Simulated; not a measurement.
Bk3+, 94 electrons, occupied as [Rn] 5f8 (the NIST ground configuration). All-electron calculation, scalar-relativistic Kohn-Sham, PBE, spin-unpolarised, spherical densities, finite nucleus; Fermi nuclear charge, rms radius 5.82 fm (estimated from 0.836 A^(1/3) + 0.57 fm). Program: a radial shooting solver on a logarithmic mesh with Libxc functionals.

Unscreened Slater integrals over Kohn-Sham orbitals (hartree).

integral,value
"F0(5f,5f)",0.78600
"F2(5f,5f)",0.38916
"F4(5f,5f)",0.25350
"F6(5f,5f)",0.18589
"F0(5f,6p)",0.62550
"F2(5f,6p)",0.27711
"G2(5f,6p)",0.18199
"G4(5f,6p)",0.13450
"F0(5f,6s)",0.72079
"G3(5f,6s)",0.22647
"F0(5f,5d)",0.91799
"F2(5f,5d)",0.43636
"F4(5f,5d)",0.28161
"G1(5f,5d)",0.52008
"G3(5f,5d)",0.32156
"G5(5f,5d)",0.22960
"F0(6p,6p)",0.55448
"F2(6p,6p)",0.30416
"F0(6p,6s)",0.60624
"G1(6p,6s)",0.37468
"F0(6p,5d)",0.67711
"F2(6p,5d)",0.22311
"G1(6p,5d)",0.063574
"G3(6p,5d)",0.061097
"F0(6s,6s)",0.68411
"F0(6s,5d)",0.80568
"G2(6s,5d)",0.13772
"F0(5d,5d)",1.1407
"F2(5d,5d)",0.60372
"F4(5d,5d)",0.41190

Derived for the open shells (J is the average intra-shell exchange parameter used in DFT+U). 5f: F4/F2 = 0.651, F6/F2 = 0.478, J = (286 F2 + 195 F4 + 250 F6)/6435 = 0.03220 hartree.

The run behind this needed 0.13 s of wall time on one thread (processor not recorded).
